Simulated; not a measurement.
Reaction (formal exchange of groups at a B–Br bond): `CB(O)Br` + ethanol → `CB(O)CO` + `CBr`

Isolated molecules relaxed with PBE0-D4/def2-TZVP; ΔE leaves out vibrations. CCSD(T)/CBS is the MP2 limit (def2-TZVPP, def2-QZVPP) plus CCSD(T) − MP2 in def2-TZVPP, frozen cores. DFT in def2-TZVPP. For Br outer-core shells are correlated without core-valence functions, which leaves a few kJ/mol of doubt a bond. Scalar relativity is left out up to krypton. Each species was taken in one conformer, which may not be the lowest.

```csv
level,ΔE (kcal/mol)
B2PLYP,29.4
r2SCAN,30.2
```

Problem. What does CCSD(T)/CBS give? (Best estimate.)

Solution. The calculation gave: +30.0 kcal/mol. The listed levels differ from it by -0.6, 0.2 kcal/mol.

Largest T1 diagnostic among the species: 0.012.

From PBE to PBE0 (25 % exact exchange), in def2-TZVPP and without D4, ΔE moves by +0.8 kcal/mol.

CCSD(T)/CBS has its own doubt, a few kJ/mol and more with outer-core shells, so smaller differences from it don't rank the levels.

Wall times of runs on species here (5 to 12 atoms): PBE0-D4/def2-TZVPP single point (4 runs), 1.7 to 2.4 s each on 2 to 4 threads; PBE0-D4/def2-TZVP vibrational analysis (3 runs), 26 to 96 s each on 2 threads. The processor was Arm Neoverse V1 (where recorded). Some hosts were shared, and the program was a development build.
